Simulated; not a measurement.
Cu(NCMe)(OtBu) (C6H12CuNO) was relaxed with PBE-D4 (def2-SVP) in these states: charge -1 doublet, neutral singlet. The geometries follow in no particular order.

A:

```xyz
21

Cu    0.893    1.345   -0.425
N     2.576    1.787    0.040
C     3.678    1.682    0.578
C     4.200    0.561    1.464
H     4.485    0.952    2.466
H     5.124    0.115    1.033
H     3.434   -0.250    1.597
O    -0.838    1.041   -0.990
C    -1.520   -0.098   -0.595
C    -1.669   -0.152    0.948
C    -2.928   -0.052   -1.239
C    -0.786   -1.380   -1.069
H    -2.254   -1.029    1.310
H    -0.655   -0.182    1.401
H    -2.163    0.778    1.300
H    -3.450    0.871   -0.911
H    -3.557   -0.932   -0.979
H    -2.823   -0.001   -2.343
H     0.224   -1.402   -0.605
H    -0.645   -1.335   -2.169
H    -1.324   -2.322   -0.813
```

B:

```csv
atom,x (Å),y (Å),z (Å)
Cu1,1.1747,-0.1869,-0.1281
N2,2.6196,0.8799,-0.0748
C3,3.5554,1.5894,-0.0383
C4,4.7083,2.4678,0.0068
H5,5.2809,2.4090,-0.9416
H6,5.3821,2.1857,0.8419
H7,4.3861,3.5186,0.1566
O8,-0.1866,-1.3410,-0.2055
C9,-1.5388,-1.0007,-0.0345
C10,-1.9744,0.0278,-1.0995
C11,-2.3532,-2.2996,-0.2018
C12,-1.7721,-0.4173,1.3751
H13,-3.0546,0.2804,-1.0389
H14,-1.3910,0.9657,-0.9727
H15,-1.7604,-0.3703,-2.1121
H16,-2.1663,-2.7285,-1.2067
H17,-3.4438,-2.1325,-0.0826
H18,-2.0229,-3.0448,0.5495
H19,-1.1892,0.5223,1.4909
H20,-1.4131,-1.1352,2.1402
H21,-2.8408,-0.1898,1.5762
```

Task: Judge from the bond lengths which geometry belongs to which state (an estimate).

Result: A is the charge -1 doublet (C3–C4 1.522 Å, Cu1–O8 1.846 Å, N2–C3 1.230 Å); B is the neutral singlet (C3–C4 1.450 Å, Cu1–O8 1.786 Å, N2–C3 1.175 Å).

At PBE-D4/def2-SVP the highest occupied level of the relaxed charge -1 doublet lies above zero (up to 1.92 eV). By energy differences its removal costs 0.21 eV (each at its own geometry, to the charge 0 singlet, at PBE0-D4/def2-TZVP).

Time and hardware: of two timed runs behind this (PBE-D4/def2-SVP relaxation; inputs of 21 atoms), the shorter took 25 s of wall time and the longer 2.7 min, on 4 threads of Arm Neoverse V1. Launch command: `dft run in.yaml --threads 4 --pin off --events-out ev --progress --plain --max-ram 6963MiB`. The hosts were shared, so the times are rough. The program was a development build.
